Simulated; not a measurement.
GaMe2(NH2) (C₂H₈GaN). The state is a singlet with charge 0. Geometry r2SCAN-D4/def2-SVP, basis def2-TZVP.

Cartesian coordinates in Å:
```
Ga -0.086 -0.027 -0.102
C 0.757 -1.566 0.780
H 0.487 -2.518 0.298
H 0.451 -1.620 1.838
H 1.856 -1.473 0.769
C 0.193 1.865 0.347
H -0.457 2.530 -0.244
H 1.240 2.155 0.159
H -0.004 2.049 1.416
N -1.236 -0.389 -1.466
H -1.460 -1.321 -1.798
H -1.740 0.315 -1.996
```

```csv
run,HOMO (eV),LUMO (eV)
A,-5.95,-0.46
B,-6.42,0.00
C,-5.64,-0.57
D,-9.40,1.88
E,-5.57,-0.45
F,-5.91,-0.27
```

Question: The runs used B97M-V, PBE, r2SCAN, r2SCANh, revPBE, ωB97M-V. Estimate which is which.

Answer: A B97M-V (0 % exact exchange); B r2SCANh (10 % exact exchange); C PBE (0 % exact exchange); D ωB97M-V (range-separated); E revPBE (0 % exact exchange); F r2SCAN (0 % exact exchange). Exact exchange lowers occupied and raises empty levels; among semilocal functionals meta-GGAs tend to open the gap a little, and such runs are hard to tell apart. The gap grows from 5.07 eV (PBE) to 11.27 eV (ωB97M-V).

Cost: 6 timed runs behind this (inputs of 12 atoms) took 3 to 13 s of wall time each (median 6 s), on 4 threads of Intel Xeon at 2.5 GHz. Among them: r2SCAN-D4/def2-TZVP single point, 5.5 s; wB97M-V/def2-TZVP single point, 13 s. Each time covers all that its run computed. The hosts were shared, and the program was a development build.
